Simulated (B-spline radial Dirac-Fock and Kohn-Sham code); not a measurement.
Level of theory: multi-electron Dirac-Fock with separately optimised hole states, Breit and Lamb-shift corrections added in first order; a radial atomic solver. Free neutral atoms up to Cf, the lines Kα1, Kβ1, Lα1, Lβ1, Lβ2, Lγ1, Lℓ and Mα1 where both subshells are closed (so no Lα of most 3d metals and no Mα of most lanthanides); Na, Y were not searched.

**Question.** Cu Lβ1 is computed at 951.2 eV. Which of the searched lines of other elements lie within 46 eV and could overlap it in an energy-dispersive spectrum?

**Answer.** Ga Lℓ at 954.0 eV (+3).

**Question.** Ta Lα1 is computed at 8145.7 eV. Which of the searched lines of other elements lie within 89 eV and could overlap it in an energy-dispersive spectrum?

**Answer.** Er Lβ2 at 8180.9 eV (+35); Tm Lβ1 at 8104.0 eV (-42); Tb Lγ1 at 8091.8 eV (-54).

**Question.** Po Mα1 is computed at 2503.3 eV. Which of the searched lines of other elements lie within 55 eV and could overlap it in an energy-dispersive spectrum?

**Answer.** Pd Lℓ at 2501.4 eV (-2); Tc Lβ1 at 2538.2 eV (+35).
